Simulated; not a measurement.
`CO[SiH2][GeH3]` + `O[SiH3]` → `CO[SiH2]O[SiH3]` + GeH₄  (cleavage of the Si–Ge bond)

Calculated with an electronic-structure code (gas phase, PBE0-D4/def2-TZVP geometries, no zero-point term in ΔE). CBS: MP2 limit from def2 TZ/QZ plus the TZ coupled-cluster correction, frozen cores. Functionals use def2-TZVPP. B3LYP here is the variant with VWN-RPA as its local correlation; programs differ in this. For Ge outer-core shells are correlated without core-valence functions, which leaves a few kJ/mol of doubt a bond. Scalar relativity is left out up to krypton. Each species was taken in one conformer, which may not be the lowest.

(1) Is it downhill or uphill in electronic energy at CCSD(T)/CBS, and by how much? (Best estimate.)

(2) What do these levels give: ωB97M-V, B3LYP, BHLYP, RPA@PBE/def2-TZVPP, CCSD/def2-SVP, MP2/def2-TZVPP? (Estimate.)

Largest T1 diagnostic among the species: 0.012.

Answers

(1) The program gave: Downhill: ΔE = -120.7 kJ/mol.

(2) Computed: ωB97M-V -122.8, B3LYP -120.3, BHLYP -132.4, RPA@PBE/def2-TZVPP -122.5, CCSD/def2-SVP -126.3, MP2/def2-TZVPP -125.9 kJ/mol.

At CCSD(T), def2-SVP lies −3.6 kJ/mol from the extrapolated value and def2-TZVPP −1.9 kJ/mol. Leaving LDA and LC-ωPBE aside and taking each functional with its dispersion term where it has one, the values, not all of them listed here, spread over 33.8 kJ/mol, from BHLYP-D4 to PBE-D4. LDA lies −5.9 kJ/mol from PBE without D4.

Wall times of runs on species here (5 to 13 atoms): PBE-D4/def2-TZVPP single point (4 runs), 0.8 to 3 s each; CCSD(T)/def2-TZVPP single point (4 runs), 2.8 s to 5 min each. They ran on 2 to 4 threads of Arm Neoverse V1 (where recorded). Some hosts were shared, so the times are rough. The program was a development build.
